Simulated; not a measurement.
# Reading a saddle point

A first-order saddle point of C2H11NSi, closed shell, PBE0-D4/def2-TZVP, with one imaginary mode of 1123i cm⁻¹:

| atom | x (Å) | y (Å) | z (Å) |
| --- | --- | --- | --- |
| Si1 | -0.9850 | -0.0508 | 0.8383 |
| N2 | -0.0513 | -0.7544 | -0.6169 |
| C3 | -0.2847 | -0.1142 | -1.9095 |
| H4 | -1.1984 | 1.4163 | 0.8241 |
| H5 | -2.3387 | -0.5393 | 0.3466 |
| H6 | -0.8629 | -0.7897 | 2.1179 |
| H7 | 0.8033 | -0.3030 | 0.0412 |
| C8 | 1.2834 | 0.5440 | 1.2673 |
| H9 | -0.0986 | -1.7673 | -0.6734 |
| H10 | -1.3314 | -0.1993 | -2.2107 |
| H11 | -0.0345 | 0.9451 | -1.8199 |
| H12 | 0.3487 | -0.5545 | -2.6808 |
| H13 | 2.0363 | -0.1846 | 1.5976 |
| H14 | 0.9106 | 1.0233 | 2.1767 |
| H15 | 1.8034 | 1.3284 | 0.7015 |

Program: an electronic-structure code. Basis: def2-TZVPP and def2-QZVPP. Cores are frozen in the correlated methods. Extrapolation: Hartree–Fock as exp(−7.88 √X), correlation as X^−2.97.

**Question.** Which contacts change along the imaginary mode, and what lies on either side? (Judge from chemistry; the calculation decides.)

**Answer.** The calculation gives: The step is CH₇NSi ([CH3][NH][SiH3]) + CH₄ → CH₆Si ([CH3][SiH3]) + CH₅N ([CH3][NH2]), with the molecules in contact on both sides. Shortening one way: Si1–C8, N2–H7; lengthening the same way: Si1–N2, H7–C8.
```json
{"pair": "Si1–C8", "one side (Å)": "4.25", "saddle (Å)": "2.38", "other side (Å)": "1.87"}
{"pair": "N2–H7", "one side (Å)": "2.70", "saddle (Å)": "1.17", "other side (Å)": "1.01"}
{"pair": "Si1–N2", "one side (Å)": "1.72", "saddle (Å)": "1.87", "other side (Å)": "3.25"}
{"pair": "H7–C8", "one side (Å)": "1.09", "saddle (Å)": "1.57", "other side (Å)": "3.98"}
```

**Question.** Which side is lower, and how far does the saddle lie above each? (An estimate is asked for; the value comes from the calculation.)

**Answer.** The calculation gives: The side with Si1–N2, H7–C8 short is lower by 10.63 kcal/mol; the saddle lies 61.29 kcal/mol above it and 50.67 kcal/mol above the other (CCSD(T) at an estimated basis limit (MP2 extrapolated from triple and quadruple zeta, plus CCSD(T) − MP2 in triple zeta); electronic energies).

No T1 diagnostic of these runs exceeds 0.011.

Labels in which every atom is bracketed show which atoms are joined, not bond orders.

For scale, one of the runs: CCSD(T)/def2-TZVPP, 289 basis functions, launched by `dft run in.yaml --threads 8 --pin off --events-out ev --progress --plain --max-ram 19148MiB`. Time: 93 s of wall clock on 8 CPU threads of an Arm Neoverse V2; the host was shared. Peak host memory: 9 GiB.
